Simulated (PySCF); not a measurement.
**Circular dichroism and optical rotation of `[SiH2]1N[SiH2][C@@H](C#C)[C@@H]1F`, C₄H₈FNSi₂**

Theory: TDDFT BHandHLYP/aug-cc-pVDZ circular dichroism and optical rotation, one conformer, gas phase in PySCF. Geometry: GFN2-xTB.

Input:
```
{"job": {"kind": "ecd", "xc": "BHandHLYP", "basis": "aug-cc-pVDZ", "nstates": 8}, "charge": 0, "multiplicity": 1}
C      2.691129     0.013343     0.984320
C      1.812017     0.147072     0.181799
C      0.742312     0.283062    -0.774863
Si    -0.505469     1.619519    -0.194738
N     -1.488168     0.541328     0.748064
Si    -1.297125    -1.166753     0.539899
C     -0.015770    -1.044605    -0.880548
F     -0.711655    -1.055635    -2.089761
H      3.471358    -0.091918     1.677236
H      1.178036     0.520889    -1.750634
H      0.110839     2.630539     0.662135
H     -1.238346     2.201300    -1.322466
H     -2.192626     0.904702     1.365192
H     -0.725631    -1.801490     1.728691
H     -2.520894    -1.805839     0.062384
H      0.682393    -1.886567    -0.948121
```
Coordinates are in Å.

Command: `OMP_NUM_THREADS=1 python excited_run.py task.json out`

Problem. What does the run print?

Solution. H and L stand for HOMO and LUMO.
```
coarse grid: 14704 points
cycle   1  E = -890.5463477796  dE =  1.226e+00  |g| = 6.157e-01  |ddm| = 2.144e+01
cycle   2  E = -890.5504112902  dE = -4.064e-03  |g| = 6.548e-01  |ddm| = 3.069e+00
cycle   3  E = -890.6311094056  dE = -8.070e-02  |g| = 7.334e-02  |ddm| = 1.298e+00
cycle   4  E = -890.6320034918  dE = -8.941e-04  |g| = 4.241e-02  |ddm| = 2.855e-01
cycle   5  E = -890.6324260279  dE = -4.225e-04  |g| = 1.456e-02  |ddm| = 1.476e-01
cycle   6  E = -890.6324778234  dE = -5.180e-05  |g| = 2.732e-03  |ddm| = 5.732e-02
cycle   7  E = -890.6324799528  dE = -2.129e-06  |g| = 3.265e-04  |ddm| = 1.691e-02
final grid: 134256 points
cycle   8  E = -890.6481669002  dE = -1.342e-05  |g| = 2.834e-03  |ddm| = 2.672e-01
cycle   9  E = -890.6481667136  dE =  1.866e-07  |g| = 3.247e-03  |ddm| = 2.525e-02
cycle  10  E = -890.6481687599  dE = -2.046e-06  |g| = 3.176e-04  |ddm| = 6.373e-03
cycle  11  E = -890.6481687777  dE = -1.788e-08  |g| = 1.945e-04  |ddm| = 2.039e-03
cycle  12  E = -890.6481687868  dE = -9.054e-09  |g| = 6.788e-05  |ddm| = 9.053e-04
cycle  13  E = -890.6481687881  dE = -1.261e-09  |g| = 1.145e-05  |ddm| = 2.308e-04
cycle  14  E = -890.6481687881  dE = -6.594e-11  |g| = 3.373e-06  |ddm| = 5.828e-05
converged SCF energy = -890.6481687881

Singlet excitations and rotatory strengths (1e-40 esu^2 cm^2)
state   eV       nm     f(len)   f(vel)    R(len)    R(vel)   main configurations
  1   6.2312   199.0  0.00525  0.00489    10.960    10.953   H-1->L 0.38, H->L 0.33
  2   6.2878   197.2  0.00038  0.00038     1.254     1.312   H->L+8 0.17, H->L+10 0.10, H->L+14 0.09
  3   6.6451   186.6  0.01453  0.01448    -8.226    -8.129   H->L+13 0.11, H-2->L+8 0.10
  4   6.7869   182.7  0.00089  0.00085    -3.012    -2.946   H-2->L+13 0.28, H-2->L+6 0.11
  5   6.8926   179.9  0.01696  0.01649   -29.118   -28.553   H->L+1 0.63, H->L 0.09
  6   7.0595   175.6  0.02859  0.02871   -20.071   -20.379   H->L 0.30, H-1->L 0.24, H->L+4 0.16
  7   7.1360   173.7  0.01902  0.01885    14.436    14.406   H-1->L+1 0.39, H-1->L 0.15, H->L+3 0.09
  8   7.1919   172.4  0.00669  0.00685     4.985     4.976   H-1->L+4 0.30, H->L+4 0.23, H-1->L+1 0.10

Specific rotation (deg / (dm g/mL))
    nm     length   length(OI)   velocity    alpha(len)  alpha(vel)
  633.0     -43.31     -43.03     -34.57      100.850    100.048
  589.3     -50.81     -50.49     -40.63      101.263    100.458
  546.0     -60.42     -60.05     -48.41      101.779    100.973
  436.0    -103.09    -102.45     -83.23      103.936    103.121
  405.0    -124.03    -123.27    -100.44      104.927    104.108
  365.0    -162.72    -161.72    -132.40      106.665    105.838
  355.0    -175.38    -174.31    -142.89      107.212    106.383
```

The molecule is flexible and this is one conformer; a measurement averages over conformers.

It took 3.4 min wall time on 1 thread of an Arm Neoverse N1, shared host, peak memory 1.1 GiB.
